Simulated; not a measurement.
```yaml
crystal:
  periodic: [false, false, false]
  atoms:
    - {symbol: C, position_ang: [-0.814184, -2.049717, 1.052137]}
    - {symbol: C, position_ang: [-1.029755, -1.644070, -0.407636]}
    - {symbol: C, position_ang: [-1.024036, -0.112798, -0.663229]}
    - {symbol: C, position_ang: [0.238271, 0.602977, -0.159805]}
    - {symbol: C, position_ang: [1.566927, 0.049649, -0.722849]}
    - {symbol: C, position_ang: [1.731068, 0.267079, -2.226997]}
    - {symbol: C, position_ang: [2.721509, 0.682047, 0.042815]}
    - {symbol: O, position_ang: [3.512376, 1.496383, -0.393305]}
    - {symbol: O, position_ang: [2.753667, 0.225889, 1.324383]}
    - {symbol: C, position_ang: [3.768143, 0.797367, 2.156720]}
    - {symbol: C, position_ang: [-2.253257, 0.498856, -0.005563]}
    - {symbol: O, position_ang: [-2.281042, 1.063724, 1.072615]}
    - {symbol: O, position_ang: [-3.361393, 0.294415, -0.765071]}
    - {symbol: C, position_ang: [-4.587557, 0.767285, -0.195175]}
    - {symbol: H, position_ang: [-1.562018, -1.580831, 1.723444]}
    - {symbol: H, position_ang: [0.187558, -1.750759, 1.422100]}
    - {symbol: H, position_ang: [-0.896313, -3.148639, 1.169697]}
    - {symbol: H, position_ang: [-0.249537, -2.107821, -1.048835]}
    - {symbol: H, position_ang: [-1.996386, -2.044936, -0.778199]}
    - {symbol: H, position_ang: [-1.146334, 0.036350, -1.756365]}
    - {symbol: H, position_ang: [0.166665, 1.682802, -0.411009]}
    - {symbol: H, position_ang: [0.252736, 0.552855, 0.946332]}
    - {symbol: H, position_ang: [1.612807, -1.036317, -0.490157]}
    - {symbol: H, position_ang: [2.691429, -0.147818, -2.590040]}
    - {symbol: H, position_ang: [1.729813, 1.349359, -2.465753]}
    - {symbol: H, position_ang: [0.912335, -0.218037, -2.794083]}
    - {symbol: H, position_ang: [3.693500, 0.281059, 3.130183]}
    - {symbol: H, position_ang: [4.773965, 0.649983, 1.714089]}
    - {symbol: H, position_ang: [3.605750, 1.886879, 2.287210]}
    - {symbol: H, position_ang: [-5.376996, 0.547371, -0.935909]}
    - {symbol: H, position_ang: [-4.536498, 1.856654, 0.004720]}
    - {symbol: H, position_ang: [-4.803196, 0.252761, 0.763537]}
basis:
  gaussian: {orbitals: aug-cc-pVDZ}
total_charge: -1
magnetization: {spin_polarized: true, initial_magnetization: 1}
hamiltonian: {xc: {name: wB97M-V}}
scf: {omitted_lower_state_checks: [starts]}
```

```sh
$ dft run in.yaml --threads 6 --pin off --events-out ev --progress --plain --max-ram 7833MiB
```

Problem. Does this run fit into the memory that it is given?

Solution. No. It has 484 basis functions, and the program plans for 12 GiB where 8 GiB are given.

Run time: the calculation behind this (32 atoms in its input) lasted 40 s of wall time on 6 threads of Intel Xeon at 2.5 GHz. The host was shared with other jobs. The program was a development build.
